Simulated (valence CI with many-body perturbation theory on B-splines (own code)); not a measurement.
# Basis-set convergence for Cm LXIV

Computed by valence CI with perturbative core correlation (CI+MBPT): five valence electrons over a frozen Dirac-Fock core [Ar] 3d10, radial functions for each j: 9 s, 9 p, 8 d, 6 f, 3 g, 1 h, with the one-electron correlation potential Σ1, the two-electron term Σ2, the three-electron term Σ3, Breit, model QED; selected CI, second order for the rest, scaled by the run's own slope (own B-spline code, finite nucleus).

No measured spectrum was set against this ion. As an estimate, large intervals hold to a few tenths of a per cent, small ones and those within an open d or f shell to about a per cent. Among the levels kept, up to 630 cm⁻¹ of a level comes from second order outside the variational space, and about a tenth of that is noise between levels of different J, which matters for small intervals.

The reference run has the lowest level (4s^2 4p1/2^2 4p3/2) J=3/2 and an ionisation energy of 4319.46 eV. Its largest variational space holds 20000 state functions.

Levels are named by their leading jj configuration (3d3/2^4 stands for four electrons in 3d with j = 3/2), which in mixed levels can hold well under half, so a name can repeat and another be missing. Letters in brackets count levels of one name in rising energy.

Changed runs:
A. basis 6 s, 6 p, 5 d, 3 f, 1 g
B. basis 5 s, 5 p, 4 d, 2 f

Excitation energies of the reference run in cm⁻¹, and shifts in cm⁻¹:

```tsv
Level	Reference	A	B
(4s^2 4p1/2^2 4d3/2) J=3/2	1898200	+145	+979
(4s^2 4p1/2^2 4d5/2) J=5/2	2620710	+205	+1185
(4s^2 4p1/2 4p3/2^2) J=3/2	3081790	-217	-724
(4s^2 4p1/2 4p3/2^2) J=5/2	3142730	-62	-127
(4s^2 4p1/2 4p3/2^2) J=1/2	3224110	+0.7	+122
(4s 4p1/2^2 4p3/2^2) J=5/2	4386570	-218	-682
(4s 4p1/2^2 4p3/2^2) J=1/2	4566750	-59	-45
(4s 4p1/2^2 4p3/2^2) J=3/2	4582090	-90	-111
(4s^2 4p1/2^2 4f5/2) J=5/2	4691340	+928	+3814
(4s^2 4p1/2^2 4f7/2) J=7/2	4912990	+1075	+4086
(4s^2 4p1/2 4p3/2 4d3/2) J=5/2 [a]	4966200	-89	+65
(4s^2 4p1/2 4p3/2 4d3/2) J=3/2 [a]	4976900	-126	-59
Ionisation energy (eV)	4319.46	-0.06	-0.20
```

Run times: 3 timed runs behind this took 41 to 78 s of wall time each, on one thread of Arm Neoverse V1. The hosts were shared with other jobs.
